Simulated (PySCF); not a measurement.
C7H6N2.
Cartesian coordinates in Å at the PBE0-D3(BJ)/def2-TZVP level; atoms count from 1:
```
atom  x, y, z in Å
C1     1.906   -0.171    0.854
C2     1.688    1.051    0.173
C3     0.496    1.297   -0.428
N4    -0.487    0.356   -0.368
C5    -1.758    0.346   -0.878
C6    -2.286   -0.866   -0.508
N7    -1.406   -1.604    0.209
C8    -0.314   -0.863    0.291
C9     0.922   -1.114    0.914
H10    2.862   -0.352    1.330
H11    2.465    1.801    0.122
H12    0.265    2.208   -0.963
H13   -2.156    1.174   -1.439
H14   -3.277   -1.234   -0.732
H15    1.051   -2.059    1.424
```

All values: wB97X-D/pcSseg-2 (PySCF, non-relativistic), on one gas-phase PBE0-D3(BJ)/def2-TZVP geometry that isn't relaxed in the solvent. The solvent is an IEF-PCM continuum (van der Waals radii × 1.2). The model holds no explicit solvent molecules, cavitation or dispersion.

Gas phase at wB97X-D/pcSseg-2: HOMO -7.90 eV, LUMO 0.59 eV, dipole 3.48 D.

Task: What does the continuum do to the energy, the frontier levels and the dipole at wB97X-D/pcSseg-2 in chloroform?

Result: 
```csv
solvent,ε,E(solvent) − E(gas) (kcal/mol),polarisation term (kcal/mol),distortion of the solute (kcal/mol),HOMO (eV),LUMO (eV),dipole (D)
chloroform,4.711,-5.44,-6.40,0.96,-7.90,0.66,4.61
```

The polarisation term is half the interaction of the solute with the surface charges that it induces; the rest is the cost of distorting the solute's density. The sum is the electrostatic part of solvation alone.

Task: Which radius a makes the point-dipole formula ΔE = −[(ε − 1)/(2ε + 1)]·μ²/a³ give the value in chloroform, with the gas-phase dipole?

Result: μ = 1.371 au and |ΔE| = 0.00867 Eh give a = 2.25 Å; the farthest nucleus lies 3.57 Å from the centroid of the nuclei, so such a sphere wouldn't even hold the nuclei. The formula assumes a rigid point dipole at the centre of a sphere.

Task: Give the dipole vector in the frame of the coordinates (D, pointing from negative to positive charge), gas and chloroform.

Result: Gas (1.50, 3.03, -0.86), solvent (2.00, 4.00, -1.13). Its length changes by +32 % and its direction by less than 1°.

Note: wB97X-D ran without an empirical dispersion term, which enters the total energy and its gradient alone.

Time and hardware: of two timed runs behind this (wB97X-D/pcSseg-2 NMR shielding; inputs of 15 atoms), the shorter took 44 s of wall time and the longer 46 s, on 2 threads of AMD EPYC 9R45. The hosts were shared with other jobs.
